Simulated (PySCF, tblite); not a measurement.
Species: C7H11OP.
Numbering: `[CH3:1][CH2:2][CH2:3][PH:4][c:5]1[cH:6][cH:7][cH:8][o:9]1` (hydrogens: H10, H11, H12 on C1; H13, H14 on C2; H15, H16 on C3; H17 on P4; H18 on C6; H19 on C7; H20 on C8)

Structure used (GFN2-xTB), in Å, numbered top down from 1:
```
atom  x, y, z in Å
C1    -3.2204    0.7891   -0.2903
C2    -2.4875   -0.5439   -0.2423
C3    -1.0000   -0.3860   -0.5398
P4    -0.1357    0.6802    0.7318
C5     1.5629    0.2687    0.2676
C6     2.5523   -0.4724    0.8541
C7     3.6893   -0.3319    0.0260
C8     3.3134    0.4893   -0.9915
O9     2.0333    0.8636   -0.8508
H10   -4.2750    0.6557   -0.0611
H11   -2.7899    1.4765    0.4366
H12   -3.1336    1.2364   -1.2781
H13   -2.9231   -1.2288   -0.9751
H14   -2.6131   -0.9919    0.7469
H15   -0.8625    0.1021   -1.5098
H16   -0.5077   -1.3623   -0.5765
H17   -0.1755   -0.2709    1.7591
H18    2.4729   -1.0437    1.7567
H19    4.6511   -0.7800    0.1700
H20    3.8437    0.8608   -1.8463
```

Level of theory: PBE0/pcSseg-1 in PySCF (dipole) on a GFN2-xTB geometry, gas phase.

Take the most abundant isotopes and a rigid rotor. The values belong to one conformer with, in the numbering `[CH3:1][CH2:2][CH2:3][PH:4][c:5]1[cH:6][cH:7][cH:8][o:9]1`, C1–C2–C3–P4 63°, C2–C3–P4–C5 167°, C3–P4–C5–C6 -108°.

Give the principal moments of inertia and the rotational constants in MHz.

Ia = 121.11, Ib = 784.12, Ic = 809.70 u·Å²; 505379 MHz·u·Å²/I gives A = 4173, B = 644.5, C = 624.2 MHz.

Classify the top.

A near-prolate asymmetric top; Ray's κ = -0.989.

What does the inertial defect say?

Not planar: Δ = Ic − Ia − Ib = -95.53 u·Å². For a rigid frame Δ = −2 Σ m c², so Σ m c² = 47.76 u·Å² lies off the ab plane: 10.18 from hydrogen and 37.58 from heavier atoms. The atom farthest from that plane is 1.76 Å away.

Give the other two planar moments, Paa and Pbb, and the rms extents of the mass along the axes.

Paa = Σ m a² = (Ib + Ic − Ia)/2 = 736.35 and Pbb = Σ m b² = (Ia + Ic − Ib)/2 = 73.34 u·Å². With the mass M = 142.05 u, the rms extents √(P/M) along a, b and c are 2.28, 0.72, 0.58 Å.

Which lines would a microwave search look for?

The dipole components are |μa| = 0.15 D, |μb| = 0.30 D, |μc| = 1.47 D. Intensities carry the squares of the components, which stand as 0.01 : 0.04 : 1.00 (a : b : c). Some lines, for components of 0.1 D or more:

```tsv
type	branch	J(Ka,Kc)	MHz	lower level (cm⁻¹)
a	R	1(0,1) ← 0(0,0)	1269	0.000
a	R	3(0,3) ← 2(0,2)	3806	0.127
a	R	4(3,2) ← 3(3,1)	5075	1.316
a	R	4(1,3) ← 3(1,2)	5115	0.374
a	R	5(1,5) ← 4(1,4)	6292	0.538
c	R	3(1,2) ← 2(0,2)	7406	0.127
c	R	4(1,3) ← 3(0,3)	8715	0.254
c	Q	2(2,1) ← 2(1,1)	10585	0.246
b	R	2(2,1) ← 1(1,0)	13143	0.161
b	R	3(2,1) ← 2(1,2)	14453	0.244
b	R	4(2,2) ← 3(1,3)	15753	0.370
b	R	4(3,2) ← 3(2,1)	22767	0.726
c	R	4(3,2) ← 3(2,2)	22768	0.726
c	R	5(5,0) ← 4(4,0)	38191	2.312
```

Estimate the classical rotational partition function at 100 K, 298.15 K and 500 K.

Point group C1, symmetry number σ = 1; q = (√π/σ)·√((kT/h)³/(ABC)), k/h = 20836.6 MHz/K: 130000 at 100 K, 670000 at 298.15 K, 1450000 at 500 K.

Its GFN2-xTB frequencies are all real (lowest 26 cm⁻¹). No vibrational averaging or centrifugal distortion is included, and the geometry carries the error of its method. A rigid rotor knows nothing of internal rotation, which can split or shift real lines.

Wall-clock with 20 atoms in the input: PBE0/pcSseg-1 NMR shielding in PySCF, 62 s, on one thread of Arm Neoverse N1. The hosts were shared with other jobs, which can slow a run.
